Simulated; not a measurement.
Saddle point of CH5F2NSi, singlet (CH₅F₂NSi ([CH3][NH2][Si]([F])[F]) → CH₃F₂NSi ([CH3][N][Si]([F])[F]) + H₂; bonds formed: H2–H5; dative contacts that become bonds: Si1–N3; bonds broken: H2–N3, N3–H5), PBE0-D4/def2-TZVP structure:

```
atom    x (Å)    y (Å)    z (Å)
 Si1  -0.5075   1.5989   0.0857
  H2   1.0691  -0.1308   0.8604
  N3   0.1551   0.0381   0.2953
  C4  -0.5168  -1.1961  -0.1099
  H5   1.8648  -0.4397   0.1199
  F6   0.4868   2.6000   0.8274
  F7  -0.5267   2.0909  -1.4328
  H8  -0.9482  -1.1012  -1.1064
  H9  -1.3017  -1.4661   0.5981
 H10   0.2251  -1.9942  -0.1378
```

Energies are electronic, without zero-point energy. Barriers and step energies count from the start structure reached by relaxing down the imaginary mode; all methods use the PBE0-D4 structures, on which another method's saddle can fall below an end. Program: an electronic-structure code. Basis: def2-TZVPP, with def2-QZVPP for the basis limit. Cores are frozen in the correlated methods. B3LYP uses VWN-RPA correlation. Extrapolation: Hartree–Fock as exp(−7.88 √X), correlation as X^−2.97.

| method | barrier (kcal/mol) | step energy (kcal/mol) |
| --- | --- | --- |
| SPW92 | 71.46 | 44.01 |
| PBE-D4 | 73.27 | 38.52 |
| BLYP-D4 | 72.63 | 35.51 |
| r2SCAN-D4 | ? | 35.90 |
| B97M-V | ? | 36.95 |
| PBE0-D4 | 85.52 | 40.73 |
| B3LYP-D4 | 82.73 | 37.77 |
| r2SCAN0-D4 | 87.33 | 38.60 |
| BHLYP-D4 | 97.26 | 40.41 |
| CAM-B3LYP-D4 | 92.90 | 39.80 |
| wB97X-V | 99.07 | 40.24 |
| wB97M-V | 96.68 | 41.44 |
| B2PLYP | 83.55 | 35.86 |
| PBE-QIDH | ? | 38.81 |
| RPA on PBE | 80.75 | 37.70 |
| HF | 118.54 | 39.11 |
| MP2 | 84.50 | 33.52 |
| CCSD | 89.02 | 38.95 |
| CCSD(T) | 78.59 | 37.87 |

Task: Fill in the withheld barriers. (An estimate is asked for; the value comes from the calculation.)

Result: The calculation gives: B97M-V 78.16; PBE-QIDH 90.68; r2SCAN-D4 76.77 kcal/mol. Each is the energy of the saddle less that of the start structure, by the same method.

For comparison, the barrier by CCSD(T) at an estimated basis limit (MP2 extrapolated from triple and quadruple zeta, plus CCSD(T) − MP2 in triple zeta) is 78.28 kcal/mol.

The T1 diagnostic stays at or below 0.023. The restricted Hartree–Fock reference is unstable towards an unrestricted one at one or more of these structures. The program raised a doubt about the electronic state. A large double-excitation amplitude points to some diradical character; no triplet was computed.

Labels in which every atom is bracketed show which atoms are joined, not bond orders.

For scale, one of the runs: CCSD(T)/def2-TZVPP, 236 basis functions, launched by `dft run in.yaml --threads 4 --pin off --events-out ev --progress --plain --max-ram 9574MiB`. Hardware: 4 CPU threads of an Intel Xeon Platinum 8259CL, shared host. Wall time 2.9 min; peak host memory 4.6 GiB.
